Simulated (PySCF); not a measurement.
# How the electrostatic solvation energy scales with the dielectric constant

System: C2H5AlCl2O, singlet, geometry from GFN2-xTB (such geometries of metal compounds can be far from the true shape). Level: B3LYP/6-31G (PySCF). Sums are taken with unrounded values, so a last digit can differ.

IEF-PCM at a fixed geometry gives E(solvent) - E(gas) = -7.08 kcal/mol in water (ε = 78.3553). Other solvents: dimethylsulfoxide (ε = 46.826), acetonitrile (ε = 35.688), n-hexane (ε = 1.8819).

Q: Estimate the other solvents by scaling with f(ε) = (ε - 1)/(2ε + 1) (Onsager, for a dipole).

A: f = 0.4905 for water; each estimate is -7.08 × f(ε)/0.4905.
| solvent | f(ε) | estimate (kcal/mol) | IEF-PCM run (kcal/mol) |
|---|---|---|---|
| dimethylsulfoxide | 0.4842 | -6.99 | -6.97 |
| acetonitrile | 0.4793 | -6.92 | -6.89 |
| n-hexane | 0.1851 | -2.67 | -2.44 |
The scaling leaves out higher multipoles, the cavity's shape and the solute's polarisation. Cavity and dispersion terms are in neither column.
